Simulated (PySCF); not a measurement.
# How the electrostatic solvation energy scales with the dielectric constant

System: C2H8AlN (SMILES C[CH2][AlH][NH2]), singlet, at a GFN2-xTB geometry (such geometries of metal compounds can be far from the true shape). Level: PBE/6-31G* in PySCF. Sums are taken with unrounded values, so a last digit can differ.

IEF-PCM at a fixed geometry gives E(solvent) - E(gas) = -3.16 kcal/mol in dichloromethane (ε = 8.93). Other solvents: tetrahydrofuran (ε = 7.4257), chloroform (ε = 4.7113).

### Question
Estimate the other solvents by scaling with f(ε) = (ε - 1)/(2ε + 1) (Onsager, for a dipole).

### Answer
f = 0.4205 for dichloromethane; each estimate is -3.16 × f(ε)/0.4205.
| solvent | f(ε) | estimate (kcal/mol) | IEF-PCM run (kcal/mol) |
|---|---|---|---|
| tetrahydrofuran | 0.4054 | -3.05 | -3.04 |
| chloroform | 0.3561 | -2.68 | -2.64 |
The scaling leaves out higher multipoles, the cavity's shape and the solute's polarisation. Cavity and dispersion terms are in neither column.
